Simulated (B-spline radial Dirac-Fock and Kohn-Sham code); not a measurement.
In the model described below, an N7 (4f7/2) vacancy in the Md⁷⁺ ion, [Rn] 5f8, lives for 0.91 fs, which corresponds to a natural width of 0.720 eV. Out of 1000 such holes, about 0.37 decay by emitting a photon and the rest by ordinary Auger emission. The strongest X-ray line is N7-O5 at 461.9 eV, with 100 % of the radiative rate. The strongest electron group is N7-O3O5 near 29 eV, with 19 % of the non-radiative rate.

The computed values come from a radial finite-basis atomic code: one-electron (LDA, Dirac) transition rates at Dirac-Fock energies.
